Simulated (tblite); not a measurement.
CH₇F₃O₂SSi₃.
SMILES with atom numbers: `[O:1]=[S:2](=[O:3])([SiH2:4][SiH2:5][SiH3:6])[C:7]([F:8])([F:9])[F:10]` (hydrogens: H11, H12 on Si4; H13, H14 on Si5; H15, H16, H17 on Si6)

A start from a force field or distance geometry was refined with GFN2-xTB geometry optimisation, gas phase in tblite. Values at the start:

| coordinate | start |
| --- | --- |
| O1=S2 | 1.473 Å |
| S2=O3 | 1.538 Å |
| S2–Si4 | 2.106 Å |
| S2–C7 | 1.765 Å |
| Si4–Si5 | 2.229 Å |
| Si4–H11 | 1.437 Å |
| Si5–Si6 | 2.228 Å |
| Si5–H13 | 1.459 Å |
| Si6–H15 | 1.453 Å |
| Si6–H17 | 1.485 Å |
| C7–F8 | 1.387 Å |
| C7–F9 | 1.401 Å |
| O1–S2–O3 | 111.2° |
| S2–Si4–Si5 | 110.1° |
| S2–C7–F8 | 113.1° |
| S2–C7–F9 | 107.2° |
| O3–S2–C7 | 105.6° |
| Si4–S2–C7 | 112.6° |
| F8–C7–F9 | 104.2° |
| F8–C7–F10 | 112.5° |

Problem. How do these coordinates change at the GFN2-xTB level?

Solution. 
```tsv
coordinate	GFN2-xTB (Å or °)	change
S2–C7	1.904	+0.139
Si5–Si6	2.354	+0.126
S2–Si4	2.217	+0.111
Si4–Si5	2.326	+0.097
C7–F9	1.321	-0.080
S2=O3	1.467	-0.071
C7–F8	1.345	-0.042
Si4–H11	1.473	+0.036
O1=S2	1.440	-0.033
Si5–H13	1.483	+0.024
Si6–H15	1.461	+0.008
Si6–H17	1.480	-0.005
S2–Si4–Si5	92.8	-17.3
S2–C7–F9	114.6	+7.4
S2–C7–F8	106.2	-6.9
Si4–S2–C7	118.9	+6.3
F8–C7–F10	107.1	-5.4
F8–C7–F9	108.8	+4.6
O3–S2–C7	101.0	-4.6
O1–S2–O3	115.2	+4.0
```

The energy falls by 1.599 eV over 179 L-BFGS steps, the largest force on an atom goes from 6.04 to 0.009 eV/Å, and the atoms move by 1.076 Å rms after alignment. The bond that changes most is S2–C7 (sulfonyl sulfur to CF3 carbon), which lengthens by 0.139 Å. Bonds longer at the end by more than 0.005 Å: 8 of 16; shorter: 8. Among the dihedrals that turn most is O3–S2–Si4–H12, from 75° to 155°. Rotational constants go from 1078, 520.8, 428.4 to 1136, 524.1, 448.3 MHz.

Its GFN2-xTB frequencies are all real (lowest 22 cm⁻¹). The numbers are those of one conformer.

All values are computed, not measured.

Wall-clock times with 17 atoms in the input: GFN2-xTB harmonic vibrations run, 1.9 s; GFN2-xTB geometry optimisation, 3.8 s. They ran on one thread of Arm Neoverse N1. This isn't a like-for-like benchmark. The hosts were shared with other jobs, which can slow a run.
